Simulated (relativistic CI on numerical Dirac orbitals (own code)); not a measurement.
Radial Dirac CI calculation of Ac2+.

Command:

```sh
python run_levels.py task.json out
```

Input:

```
atom Ac  Z=89  charge=2  electrons=87
nucleus A=227  rms_radius_fm=5.6697
hamiltonian dirac-coulomb  breit=on  qed=on  c_scale=1.25
orbitals kli  potential=per-configuration
slater_scale 1
correlation none
mixing on
grid step=0.0125 r_max=107.9
scf mixing=0.4 start=green max_iterations=150 tolerance=0.0001 node_fill=0.05
configurations
  [Rn] 7s
  [Rn] 6d
  [Rn] 7p
  [Rn] 5f
  [Rn] 7d
end
```

Output:

```
SCF 1: [Rn] 7s
 iter      energy (Ha)   residual   last orbital (Ha)
    1    -24882.689234   2.50e+00     -0.75797
    2    -24907.695378   7.86e-01     -0.62255
    3    -24910.172104   2.43e-01     -0.58628
    4    -24910.326539   7.06e-02     -0.59440
    5    -24910.330818   3.44e-02     -0.59163
    6    -24910.329728   2.02e-03     -0.58726
    7    -24910.330080   4.89e-04     -0.58738
    8    -24910.330155   1.22e-04     -0.58741
    9    -24910.330144   1.01e-05     -0.58739
SCF 2: [Rn] 6d
 iter      energy (Ha)   residual   last orbital (Ha)
    1    -24882.305704   2.51e+00     -0.94314
    2    -24907.737171   7.84e-01     -0.64836
    3    -24910.194673   2.45e-01     -0.59441
    4    -24910.350571   7.09e-02     -0.62390
    5    -24910.355618   2.93e-02     -0.61764
    6    -24910.354631   3.07e-03     -0.61102
    7    -24910.355075   7.41e-04     -0.61178
    8    -24910.355166   3.05e-05     -0.61189
SCF 3: [Rn] 7p
 iter      energy (Ha)   residual   last orbital (Ha)
    1    -24882.635636   2.49e+00     -0.56199
    2    -24907.556818   7.86e-01     -0.47549
    3    -24910.044603   2.43e-01     -0.45087
    4    -24910.197533   6.79e-02     -0.45361
    5    -24910.201612   2.90e-02     -0.45196
    6    -24910.200767   1.07e-03     -0.44981
    7    -24910.200996   1.96e-04     -0.44980
    8    -24910.201031   6.28e-05     -0.44980
SCF 4: [Rn] 5f
 iter      energy (Ha)   residual   last orbital (Ha)
    1    -24880.433869   2.60e+00     -1.89855
    2    -24907.718774   7.77e-01     -1.31262
    3    -24910.078585   2.54e-01     -1.19527
    4    -24910.259444   6.32e-02     -1.22441
    5    -24910.262882   1.17e-02     -1.21175
    6    -24910.262624   1.42e-03     -1.20857
    7    -24910.262817   4.74e-04     -1.20953
    8    -24910.262780   1.38e-04     -1.20948
    9    -24910.262759   6.41e-06     -1.20950
SCF 5: [Rn] 7d
 iter      energy (Ha)   residual   last orbital (Ha)
    1    -24882.559570   2.49e+00     -0.36163
    2    -24907.397951   7.87e-01     -0.31221
    3    -24909.887481   2.41e-01     -0.29726
    4    -24910.043503   6.01e-02     -0.29966
    5    -24910.044198   1.05e-02     -0.29875
    6    -24910.043785   9.56e-04     -0.29845
    7    -24910.043848   1.34e-04     -0.29846
    8    -24910.043886   3.48e-05     -0.29847
orbital energies (Ha): 5p1/2 -7.4314  5p3/2 -6.5636  5d3/2 -3.6534  5d5/2 -3.5104  6s -1.8905  6p1/2 -1.3764  6p3/2 -1.2369  7s -0.5874
configuration averages (Ha): Dirac-Coulomb, Breit, QED
  7s                          -24910.330144   20.185132   16.817518
  6d                          -24910.355166   20.184780   16.817001
  7p                          -24910.201031   20.185229   16.817203
  5f                          -24910.262759   20.183014   16.816601
  7d                          -24910.043886   20.184994   16.817152
levels: no., configuration, term, J, E (cm-1), weight
   1 6d                     2D   3/2              0.0  1.00
   2 6d                     2D   5/2           1820.2  1.00
   3 7s                     2S   1/2           6775.2  1.00
   4 5f                     2F*  5/2          19877.6  1.00
   5 5f                     2F*  7/2          21663.7  1.00
   6 7p                     2P*  1/2          32276.0  1.00
   7 7p                     2P*  3/2          36458.1  1.00
   8 7d                     2D   3/2          69106.5  1.00
   9 7d                     2D   5/2          69747.8  1.00
lowest total energy -24873.358364 Ha
end: converged
```

Against the reference input this run has: SCF tolerance 0.0001, speed of light × 1.25. The reference run ends at -25705.121530 Ha with Breit and QED terms. With a changed speed of light or nuclear radius the levels are not those of the real ion, and the QED model is not rescaled.

With so few configurations and no correlation, terms lie too far apart (by 10 to 50 % or more near neutrality), their order can be wrong, and levels of other configurations are missing. Levels that differ in their count of f electrons can be misplaced by tens of thousands of cm⁻¹.
